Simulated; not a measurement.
def2 core potentials replace the inner electrons of Sn.

Cartesian coordinates (Å):
```xyz
35

C      0.9080     0.1465     2.7700
N      0.0157    -0.4623     1.8171
C     -1.2282    -0.9211     2.3814
Sn     0.0296     0.2102    -0.0931
C     -0.6064     2.2501    -0.4672
C     -1.7422     2.6604     0.4151
F     -1.4078     2.6063     1.7129
F     -2.1551     3.9100     0.1714
F     -2.8099     1.8601     0.2523
N     -1.2081    -1.0842    -1.0569
C     -2.1121    -0.6571    -2.0886
C     -0.7965    -2.4600    -1.1560
N      2.0124     0.1490    -0.5561
C      2.7545    -1.0448    -0.2430
C      2.5211     0.8706    -1.6899
H      1.8356     0.4748     2.2746
H      1.1933    -0.5789     3.5565
H      0.4673     1.0270     3.2839
H     -1.8726    -1.3394     1.5929
H     -1.7986    -0.1177     2.8937
H     -1.0472    -1.7194     3.1272
H      0.2487     2.9135    -0.2775
H     -0.9093     2.3645    -1.5171
H     -2.4598     0.3712    -1.9079
H     -3.0171    -1.2956    -2.0986
H     -1.6813    -0.6993    -3.1130
H     -1.6756    -3.1338    -1.1405
H     -0.2291    -2.6917    -2.0834
H     -0.1635    -2.7399    -0.2986
H      3.8060    -0.7997     0.0052
H      2.7836    -1.7797    -1.0765
H      2.3190    -1.5489     0.6340
H      2.5150     0.2845    -2.6348
H      1.9407     1.7900    -1.8712
H      3.5697     1.1847    -1.5184
```
Charge 0, multiplicity 1.

What is the computed total energy, HOMO–LUMO gap, LUMO, dipole moment and HOMO (unnamed code with CAM-B3LYP-D3(BJ)/def2-SVP // PBE0-D3(BJ)/def2-SVP)?


- total energy: -27049.56 eV
- HOMO–LUMO gap: 8.40 eV
- LUMO: 1.33 eV
- dipole moment: 2.17 D
- HOMO: -7.07 eV
